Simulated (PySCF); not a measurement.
Run record: geometry optimisation, `[PH2][GeH2][CH]1CCC1`.

Computed with PBE0-D3(BJ)/def2-SVP geometry optimisation, gas phase (PySCF 2.14.0). Start geometry: GFN2-xTB. A driver script takes a list of jobs; this job's settings line and coordinates (Å) are shown.

Input:
```
{"job": {"xc": "PBE0", "basis": "def2-SVP", "d3": "d3bj", "grid": 1, "kind": "geom"}, "charge": 0, "multiplicity": 1}
P      3.356766     0.257251     0.684166
Ge     1.246637    -0.562434     1.101507
C     -0.077815    -0.479875    -0.391579
C     -1.525330    -0.823643    -0.001719
C     -1.963928     0.593561    -0.392486
C     -0.523579     0.935675    -0.795069
H      3.473920    -0.462480    -0.496661
H      2.863015     1.370690     0.019193
H      1.347220    -1.989005     1.603727
H      0.648919     0.190648     2.272448
H      0.285438    -1.067382    -1.236757
H     -1.971298    -1.617171    -0.599160
H     -1.668007    -1.060947     1.052132
H     -2.347723     1.184805     0.436566
H     -2.679908     0.633189    -1.211571
H     -0.079423     1.738774    -0.203910
H     -0.391903     1.170374    -1.850736
```

Output:
```
step   0  E = -2576.31871249  max force = 0.020652
step   1  E = -2576.32296135  max force = 0.004808
step   2  E = -2576.32320828  max force = 0.001106
step   3  E = -2576.32322735  max force = 0.000619
step   4  E = -2576.32323885  max force = 0.000330
optimisation converged
```

Energies in Eh; «max force» is the largest Cartesian gradient component in Eh/bohr.

Task: How much energy does the optimisation release, in kJ/mol?

Result: E(step 0) − E(last step) = 0.004526 Eh, which is 11.9 kJ/mol.

Main results: final energy -2576.32324 Eh after 4 steps; dipole 1.91 D.

Task: Where do the atoms end?

Result: 0.069 Å rms from the input after alignment:
```
atom  x, y, z in Å
P1     3.6061    0.3700    0.6566
Ge2    1.4957   -0.4643    1.1824
C3     0.2223   -0.3364   -0.2993
C4    -1.2558   -0.6610    0.0430
C5    -1.6568    0.7806   -0.3363
C6    -0.1917    1.1024   -0.7017
H7     3.6918   -0.3755   -0.5599
H8     3.0763    1.5272    0.0050
H9     1.6662   -1.9284    1.6428
H10    0.9557    0.3635    2.3707
H11    0.6210   -0.9296   -1.1364
H12   -1.6991   -1.4445   -0.5894
H13   -1.4539   -0.9329    1.0920
H14   -2.0591    1.3748    0.4970
H15   -2.3648    0.8548   -1.1744
H16    0.2636    1.9121   -0.1087
H17   -0.0232    1.3389   -1.7627
```

Time: 67 s wall. Hardware: one thread, Arm Neoverse V1 (shared host).
Labels such as C1 count atoms from 1, the log's own numbers from 0.
